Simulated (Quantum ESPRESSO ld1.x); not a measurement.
Rn12+, 74 electrons, occupied as [Xe] 4f14 5d6. Calculated with ld1.x of Quantum ESPRESSO 7.5: scalar-relativistic Kohn-Sham, revPBE, spin-unpolarised, spherical densities, point nucleus.

Normalised radial functions P(r) = r R(r), r in bohr:

r	4p	5s	5p
0.001512	0.0161	0.1536	0.0077
0.001732	0.0200	0.1667	0.0096
0.001985	0.0249	0.1802	0.0119
0.002274	0.0310	0.1940	0.0148
0.002605	0.0386	0.2078	0.0184
0.002984	0.0480	0.2213	0.0229
0.003419	0.0595	0.2339	0.0284
0.003917	0.0736	0.2451	0.0352
0.004488	0.0910	0.2541	0.0435
0.005142	0.1121	0.2603	0.0535
0.005891	0.1377	0.2624	0.0658
0.006749	0.1684	0.2594	0.0804
0.007732	0.2050	0.2499	0.0979
0.008859	0.2480	0.2327	0.1184
0.01015	0.2980	0.2064	0.1422
0.01163	0.3551	0.1698	0.1694
0.01332	0.4189	0.1221	0.1998
0.01526	0.4883	0.0632	0.2328
0.01749	0.5611	-0.0062	0.2673
0.02003	0.6335	-0.0841	0.3015
0.02295	0.7002	-0.1666	0.3328
0.0263	0.7537	-0.2482	0.3576
0.03013	0.7846	-0.3208	0.3713
0.03452	0.7817	-0.3748	0.3685
0.03954	0.7330	-0.3993	0.3435
0.0453	0.6273	-0.3836	0.2909
0.0519	0.4572	-0.3194	0.2073
0.05947	0.2217	-0.2040	0.0926
0.06813	-0.0694	-0.0428	-0.0479
0.07805	-0.3928	0.1476	-0.2020
0.08943	-0.7098	0.3387	-0.3499
0.1025	-0.9687	0.4921	-0.4651
0.1174	-1.1115	0.5661	-0.5184
0.1345	-1.0855	0.5258	-0.4840
0.1541	-0.8590	0.3563	-0.3485
0.1765	-0.4366	0.0740	-0.1195
0.2022	0.1322	-0.2677	0.1691
0.2317	0.7570	-0.5854	0.4586
0.2654	1.3242	-0.7847	0.6758
0.3041	1.7270	-0.7890	0.7520
0.3484	1.8973	-0.5681	0.6451
0.3992	1.8263	-0.1544	0.3564
0.4573	1.5638	0.3626	-0.0647
0.524	1.1968	0.8624	-0.5321
0.6003	0.8178	1.2318	-0.9468
0.6877	0.4966	1.3997	-1.2249
0.7879	0.2658	1.3550	-1.3203
0.9027	0.1238	1.1440	-1.2360
1.034	0.0495	0.8482	-1.0197
1.185	0.0166	0.5513	-0.7431
1.358	0.0046	0.3118	-0.4764
1.555	0.0010	0.1518	-0.2667
1.782	0.0002	0.0628	-0.1288
2.041	0.0000	0.0216	-0.0527
2.339	0.0000	0.0060	-0.0178
2.68	0.0000	0.0013	-0.0049
3.07	0.0000	0.0002	-0.0010

4p: eigenvalue -1001.7 eV, 2 radial nodes at r = 0.0661, 0.196 bohr, <r> = 0.381 bohr, 90 % of the charge inside 0.551 bohr. 5s: eigenvalue -398.37 eV, 4 radial nodes at r = 0.0173, 0.0703, 0.182, 0.416 bohr, <r> = 0.753 bohr, 90 % of the charge inside 1.06 bohr. 5p: eigenvalue -321.23 eV, 3 radial nodes at r = 0.0652, 0.187, 0.449 bohr, <r> = 0.839 bohr, 90 % of the charge inside 1.19 bohr.

The calculation behind this took 0.85 s on one thread (processor not recorded).
